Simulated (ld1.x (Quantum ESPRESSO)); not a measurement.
## Pseudopotential generation for Tc (Z = 43): RRKJ, revPBE, scalar-relativistic.

ld1.x (Quantum ESPRESSO) 7.5 input, shortened:

```
&input
   title='Tc', zed=43., rel=1, dft='REVPBE', iswitch=3,
   config='[Kr] 4d5 5s1 5p1'
 /
 &inputp
   pseudotype=2, tm=.false., rho0=0.01, lloc=-1, rcloc=1.70,
   nlcc=.true., new_core_ps=.true., rcore=1.15
 /
3
4S  1  0   2.00   0.00  1.50  1.50  0.0
4P  2  1   6.00   0.00  1.45  1.45  0.0
4D  3  2   5.00   0.00  2.10  2.10  0.0
 &test
   configts(1)='4s2 4p6 4d5 5s1 5p1'
 /
```

Occupied shells without a wave of their own: 5p, 5s. They enter only through the test configuration that unscreens the potential, and ld1.x also counts them in the model core charge.

Question: Does the generator finish with these settings?

Answer: No. ld1.x (Quantum ESPRESSO) 7.5 stopped with "run_pseudo: Errors in PS-KS equation": the pseudo-atom solver did not find the valence states with the expected number of nodes, which is the usual sign of a ghost state. Before that it printed "Warning: n=2, l=0 expected 1 nodes, found 2".

Timing: the run behind this lasted 1.6 s of wall time on one thread (processor not recorded).
